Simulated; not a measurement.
Reaction (ligand exchange at the Al–N bond): `C=[N][AlH2]` + ethanol → `CC[O][AlH2]` + `C=N`

Gas-phase electronic energies from the program, PBE0-D4/def2-TZVP geometries. CCSD(T)/CBS adds triple-zeta CCSD(T) − MP2 to the extrapolated MP2 energy (def2 sets, frozen cores). This one scheme is used for every species. Functionals use def2-TZVPP. One conformer a species, not always the lowest.

`C=[N][AlH2]`:

Cartesian coordinates in Å:
```
C 0.063 -1.194 -0.900
N 0.012 -0.202 -0.153
Al -0.062 1.192 0.898
H 0.998 -1.531 -1.373
H -0.824 -1.802 -1.137
H 0.173 0.947 2.441
H -0.360 2.590 0.224
```

`CCO`:

Z-matrix (Å, degrees):
```
C
C 1 1.513
H 1 1.092 2 110.6
H 1 1.093 2 110.8 3 120.4
H 1 1.095 2 111.1 3 -120.1
O 2 1.413 1 112.9 3 56.8
H 2 1.099 1 110.2 3 -178.8
H 2 1.093 1 110.3 3 -60.9
H 6 0.961 2 108.2 1 58.8
```

`CC[O][AlH2]`:

```xyz
11

C     0.759   -1.289    0.656
C     0.759   -0.071   -0.240
O    -0.525    0.178   -0.748
Al   -1.626    1.442   -0.564
H     0.385   -2.160    0.115
H     1.771   -1.506    1.008
H     0.121   -1.129    1.529
H     1.439   -0.235   -1.085
H     1.140    0.799    0.313
H    -1.226    2.676    0.348
H    -2.997    1.295   -1.331
```

`C=N`:

Z-matrix (Å, degrees):
```
C
N 1 1.261
H 1 1.096 2 124.9
H 1 1.092 2 118.8 3 -180.0
H 2 1.021 1 111.0 3 -0.0
```

CCSD(T)/CBS gives -0.62 eV.

Q: Another level gave -0.64 eV. Which?
A. PBE-D4/def2-TZVPP
B. PBE-QIDH/def2-TZVPP
C. SCS-MP2/def2-TZVPP
D. LDA (SPW92)/def2-TZVPP

A: C. SCS-MP2/def2-TZVPP -0.64, PBE-QIDH -0.59, PBE-D4 -0.52, LDA (SPW92) -0.48 eV.

Largest T1 diagnostic among the species: 0.015.

Leaving LDA and LC-ωPBE aside and taking each functional with its dispersion term where it has one, the values, not all of them listed here, spread over 0.10 eV, from BHLYP-D4 to PBE-D4. From BLYP to BHLYP (50 % exact exchange), in def2-TZVPP and without D4, ΔE moves by −0.06 eV.

CCSD(T)/CBS has its own doubt, a few kJ/mol and more with outer-core shells, so smaller differences from it don't rank the levels.

Wall times of runs on species here (5 to 11 atoms): LC-wPBE/def2-TZVPP single point, 1.6 s; PBE-D4/def2-TZVPP single point (4 runs), 1.2 to 3.7 s each; PBE0-D4/def2-TZVPP single point (4 runs), 0.8 to 3.9 s each; PBE0-D4/def2-TZVP relaxation (4 runs), 8.5 to 45 s each; CCSD(T)/def2-TZVPP single point (4 runs), 2.5 s to 2.6 min each; PBE0-D4/def2-TZVP vibrational analysis (4 runs), 11 s to 3.3 min each. They ran on 2 threads of Arm Neoverse V1 (where recorded). Some hosts were shared, and the program was a development build.
